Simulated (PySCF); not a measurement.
PySCF input:

```python
from pyscf import gto, scf, dft

mol = gto.M(
    atom='''
    Ba    0.00000000    0.00000000    0.00000000
    F    -0.00000000   -0.00000000   -2.23093736
    F     0.00000000    0.00000000    2.23093736
    ''',
    basis='def2-tzvpd',
    ecp='def2-tzvp',
    charge=1,
    spin=1,
    symmetry='D2h',
    verbose=4,
)

mf = dft.UKS(mol, xc='tpss').density_fit(auxbasis='def2-universal-jkfit')
mf.grids.level = 3
mf.conv_tol = 1e-9
mf.max_cycle = 100
mf.max_memory = 1500
mf.kernel()
if not mf.converged:
    mf = mf.newton()
    mf.kernel(mf.make_rdm1())
mf.analyze()
```

### Question
Which total energy does the run end on?

### Answer
-225.09483 Eh (TPSS/def2-TZVPD).
